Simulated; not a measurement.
`[CH3][SnH]([CH3])[OH]` + H₂O → `[CH3][SnH]([OH])[OH]` + CH₄ at 298.15 K and 1 bar (formal hydrolysis of the Sn–C bond).

Program: an electronic-structure code. Geometries: PBE0-D4/def2-TZVP. ΔE: electronic, gas phase. CCSD(T)/CBS adds triple-zeta CCSD(T) − MP2 to the extrapolated MP2 energy (def2 sets, frozen cores). This one scheme is used for every species. def2 core potentials past Kr. For Sn outer-core shells are correlated without core-valence functions, which leaves a few kJ/mol of doubt a bond. Each species was taken in one conformer, which may not be the lowest.

| species | CCSD(T)/CBS energy (Eh) | H − E (kJ/mol) | S (J/(mol·K)) |
| --- | --- | --- | --- |
| `[CH3][SnH]([CH3])[OH]` | -370.14409 | 265.3 | 384.1 |
| H₂O | -76.37941 | 66.4 | 188.7 |
| `[CH3][SnH]([OH])[OH]` | -406.08036 | 204.7 | 365.9 |
| CH₄ | -40.46206 | 127.4 | 186.2 |

H − E and S are ideal-gas, rigid-rotor, harmonic terms from PBE0-D4/def2-TZVP, for one conformer and one mirror image of each species. 1 Eh = 2625.50 kJ/mol, R = 8.31446 J/(mol·K).

**Question.** By hand: ΔE, ΔH, ΔS and ΔG.

**Answer.** ΔE = (-406.08036) + (-40.46206) − (-370.14409) − (-76.37941) = -0.01892 Eh = -49.7 kJ/mol. Δ(H − E) = 204.7 + 127.4 − 265.3 − 66.4 = 0.4, so ΔH = -49.3 kJ/mol. ΔS = 365.9 + 186.2 − 384.1 − 188.7 = -20.7 J/(mol·K). ΔG = -49.3 − 298.15 × (-20.7)/1000 = -43.1 kJ/mol.

**Question.** By hand: the equilibrium constant, and the temperature at which ΔG would vanish if ΔH and ΔS stayed fixed.

**Answer.** log₁₀ K = −ΔG/(RT ln 10) = 7.6. ΔG = 0 at ΔH/ΔS = 2382 K.

ΔH outweighs TΔS. A doubt of 5 kJ/mol in ΔE shifts log₁₀ K by 0.9 here. Other conformers and mirror images would add mixing entropy, several J/(mol·K) or more a flexible species. Modes under 60 cm⁻¹, often nearly free rotors, make the harmonic entropy too high. These are equilibria of isolated gas molecules and say nothing of rates. Largest T1 diagnostic: 0.013 (customary marks: 0.02 for closed shells, 0.045 for open ones).

Wall times of runs on species here (3 to 12 atoms): PBE0-D4/def2-TZVP relaxation (4 runs), 0.8 to 83 s each; PBE0-D4/def2-TZVP vibrational analysis (4 runs), 0.8 s to 3.1 min each. They ran on 2 to 4 threads of Arm Neoverse V1 (where recorded). Some hosts were shared with other jobs. The program was a development build.
